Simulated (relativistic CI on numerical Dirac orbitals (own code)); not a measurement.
## Ac³⁺: O4,5 absorption edge

Computed with this model: Dirac-Coulomb-Breit CI, separate exchange-only KLI orbitals for each configuration, QED by a radiative potential, valence Slater integrals scaled by 0.8, multiplet model of core-to-valence dipole absorption; configurations [Xe] 4f14 5d10 6s2 6p6 → [Xe] 4f14 5d9 5f 6s2 6p6; 80 K; Lorentzian 1 eV and Gaussian 0.3 eV FWHM. Energies are those of the free ion, without screening or charge transfer. The branching ratio is the share of the lower-energy edge in the whole absorption, uncertain by about 0.02 where the edges overlap. S is read from ⟨S²⟩ = S(S + 1).

free ion: ground-state S = 0.00, centroid 96.91 eV. Peaks (eV, height): 84.5 (6), 97.8 (100).

Strongest unbroadened transitions for free ion:

```tsv
Energy (eV)	Relative strength
80.19	0.1
84.51	5.8
97.65	100.0
```
